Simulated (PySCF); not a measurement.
Compound: Hf(boratabenzene)Cl3, C5H6BCl3Hf (singlet state).
Bonds: Hf1–B2, Hf1–C3, Hf1–C4, Hf1–C5, Hf1–C6, Hf1–C7, Hf1–Cl14, Hf1–Cl15, Hf1–Cl16, B2–C3, B2–C7, C3–C4, C4–C5, C5–C6, C6–C7. Hydrogens: H8 on B2; H9 on C3; H10 on C4; H11 on C5; H12 on C6; H13 on C7.

Theory: PBE0-D3(BJ)/def2-SVP geometry optimisation, gas phase, def2 core potentials past Kr in PySCF.

Q: Give the optimised bond lengths and angles.

A: 
```json
{"bond": "Hf1–B2", "length (bohr)": "5.125"}
{"bond": "Hf1–C3, Hf1–C7", "length (bohr)": "4.922"}
{"bond": "Hf1–C4, Hf1–C6", "length (bohr)": "4.885"}
{"bond": "Hf1–C5", "length (bohr)": "4.839"}
{"bond": "Hf1–Cl14, Hf1–Cl16", "length (bohr)": "4.429"}
{"bond": "Hf1–Cl15", "length (bohr)": "4.448"}
{"bond": "B2–C3, B2–C7", "length (bohr)": "2.881"}
{"bond": "B2–H8", "length (bohr)": "2.277"}
{"bond": "C3–C4, C6–C7", "length (bohr)": "2.649"}
{"bond": "C3–H9, C7–H13", "length (bohr)": "2.068"}
{"bond": "C4–C5, C5–C6", "length (bohr)": "2.668"}
{"bond": "C4–H10, C6–H12", "length (bohr)": "2.068"}
{"bond": "C5–H11", "length (bohr)": "2.062"}
```

Bonds in one row agree within 0.02 bohr and their mean is given. A selection of angles:
```json
{"angle": "B2–Hf1–C3", "degrees": "33.2"}
{"angle": "B2–Hf1–C4", "degrees": "57.5"}
{"angle": "B2–Hf1–C5", "degrees": "67.5"}
{"angle": "B2–Hf1–Cl14", "degrees": "109.9"}
{"angle": "B2–Hf1–Cl15", "degrees": "141.5"}
{"angle": "B2–Hf1–Cl16", "degrees": "85.6"}
{"angle": "C3–Hf1–C4", "degrees": "31.4"}
{"angle": "C3–Hf1–C5", "degrees": "56.8"}
{"angle": "C3–Hf1–C6", "degrees": "67.2"}
{"angle": "C3–Hf1–C7", "degrees": "58.6"}
{"angle": "C3–Hf1–Cl14", "degrees": "84.5"}
{"angle": "C3–Hf1–Cl15", "degrees": "139.6"}
{"angle": "C3–Hf1–Cl16", "degrees": "113.0"}
{"angle": "C4–Hf1–C5", "degrees": "31.8"}
{"angle": "C4–Hf1–C6", "degrees": "56.7"}
{"angle": "C4–Hf1–Cl14", "degrees": "86.2"}
{"angle": "C4–Hf1–Cl15", "degrees": "108.7"}
{"angle": "C4–Hf1–Cl16", "degrees": "142.8"}
{"angle": "C5–Hf1–Cl14", "degrees": "111.5"}
{"angle": "C5–Hf1–Cl15", "degrees": "83.8"}
{"angle": "C5–Hf1–Cl16", "degrees": "140.3"}
{"angle": "C6–Hf1–Cl14", "degrees": "142.3"}
{"angle": "C7–Hf1–Cl14", "degrees": "142.3"}
{"angle": "C7–Hf1–Cl15", "degrees": "109.3"}
{"angle": "Cl14–Hf1–Cl15", "degrees": "104.1"}
{"angle": "Cl14–Hf1–Cl16", "degrees": "104.7"}
{"angle": "Hf1–B2–C3", "degrees": "69.4"}
{"angle": "Hf1–B2–H8", "degrees": "123.5"}
{"angle": "C3–B2–C7", "degrees": "113.5"}
{"angle": "C3–B2–H8", "degrees": "123.3"}
{"angle": "Hf1–C3–B2", "degrees": "77.4"}
{"angle": "Hf1–C3–C4", "degrees": "73.6"}
{"angle": "Hf1–C3–H9", "degrees": "120.3"}
{"angle": "B2–C3–C4", "degrees": "121.0"}
{"angle": "B2–C3–H9", "degrees": "122.7"}
{"angle": "C4–C3–H9", "degrees": "116.2"}
{"angle": "Hf1–C4–C3", "degrees": "74.9"}
{"angle": "Hf1–C4–C5", "degrees": "73.2"}
{"angle": "Hf1–C4–H10", "degrees": "120.4"}
{"angle": "C3–C4–C5", "degrees": "121.6"}
{"angle": "C3–C4–H10", "degrees": "120.4"}
{"angle": "C5–C4–H10", "degrees": "117.8"}
{"angle": "Hf1–C5–C4", "degrees": "75.0"}
{"angle": "Hf1–C5–H11", "degrees": "120.7"}
```

Dihedral angles: B2–Hf1–C4–C3 31° (synclinal); B2–Hf1–C5–C4 64° (synclinal); B2–Hf1–C6–C5 100° (anticlinal). The mirror-image conformer, all signs reversed, is as good.

B2 (boron bonded to 2 C, Hf and H) has angles from 69.4° to 123.5°. Hf1 (hafnium bonded to B, 5 C and 3 Cl) has angles from 31.2° to 142.8°. The 5 C–Hf bonds span 2.560 Å (Hf1–C5) to 2.608 Å (Hf1–C7), a spread of 0.048 Å.

Point group: C1 (no symmetry element, even within 0.4 Å). Whether it is a minimum is left open (no frequencies). Torsions: Hf1–B2–C3–Hf1 0°, Hf1–B2–C7–Hf1 0°, Hf1–C3–C4–Hf1 0°, Hf1–C4–C5–Hf1 0°, Hf1–C5–C6–Hf1 0°.

The run took 13 min wall on an Arm Neoverse N1 with one thread, shared host with 64 logical CPUs at a one-minute load of 60, and the process peaked at 1.0 GiB of memory. That covers the optimisation of the geometry.
